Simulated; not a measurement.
The geometry is a symmetric top (two equal second moments of its nuclear charge) and had no frequency check at the DFT level, so a distortion to lower symmetry isn't ruled out.

Cartesian coordinates (Å):
SMILES: [OH][Ge]([OH])[OH]
```xyz
7

O     -0.9892    -1.0730    -0.7974
Ge    -0.2396    -0.0560     0.4756
O     -0.2995     1.6301    -0.1331
O      1.4952    -0.5092     0.5198
H     -1.8652    -0.7502    -1.0554
H      0.2764     2.2225     0.3722
H      1.6219    -1.4643     0.6185
```
Charge 0, spin multiplicity 2.

Problem. Predict the total energy, highest occupied spin orbital and dipole moment from the program with CAM-B3LYP-D3(BJ)/def2-TZVP // B3LYP-D3(BJ)/def2-SVP.

Solution. 
The total energy is -2304.6838 Ha. The highest occupied spin orbital is -7.93 eV and the dipole moment is 1.93 D.
